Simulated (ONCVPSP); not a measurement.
# How hard is this Cd (Z = 48) ONCV potential?

* Element: cadmium (Cd)
* Generator: ONCVPSP 4.0.1
* Type: optimised norm-conserving Vanderbilt (ONCV)
* Functional: PBE
* Relativity: scalar-relativistic
* Frozen core: [Ar] 3d10 4s2
* Valence charge: 18
* Reference configuration: 4p6 4d10 5s1.75 5p0.25
* Partial waves: 5s: rc 2.30 bohr, ncon 3, nbas 7, qcut 2.4 1/bohr, 2 projectors, debl 3.2 Ha; 4p+5p: rc 1.30 bohr, ncon 4, nbas 7, qcut 9.7 1/bohr, 2 projectors; 4d: rc 1.85 bohr, ncon 4, nbas 9, qcut 7.4 1/bohr, 2 projectors, debl 2.7 Ha
* Local potential: polynomial inside 0.95 bohr (lpopt 5, dvloc0 1 Ha)
* Core correction: Teter function, fcfact 4.25, rcfact 1.55

Task: For each optimised wave give the share of its norm inside rc, the residual kinetic energy above qcut (Ha) and the cutoffs (Ha) for errors of 10, 1, 0.1 and 0.01 mHa per electron.

Result:

| wave | norm inside rc | residual KE | 10 mHa | 1 mHa | 0.1 mHa | 0.01 mHa |
| --- | --- | --- | --- | --- | --- | --- |
| 5s | 0.334 | 4.5e-03 | 2.2 | 10.4 | 26.8 | 53.6 |
| s projector 2 | 0.159 | 2.7e-01 | 17.1 | 34.3 | 51.0 | 97.9 |
| 4p | 0.847 | 1.3e-05 | 15.9 | 33.7 | 41.4 | 49.6 |
| 5p | 0.014 | 2.0e-06 | 9.9 | 14.8 | 33.3 | 42.3 |
| 4d | 0.852 | 4.5e-05 | 19.3 | 23.1 | 26.5 | 64.4 |
| d projector 2 | 0.147 | 1.9e-04 | 20.1 | 24.6 | 31.3 | 99.1 |

The occupied waves need 34 Ha and 41 Ha for 1 and 0.1 mHa. Note: ghosts flagged at negative energy: s at -146.2 eV; GHOST(+) flagged for s at 111.9 eV. A true bound ghost makes a file unfit for plane-wave use. 1 of 4 tests not solved or not reliable.

The ONCVPSP run behind this took 5.6 s of wall time on one thread (processor not recorded).
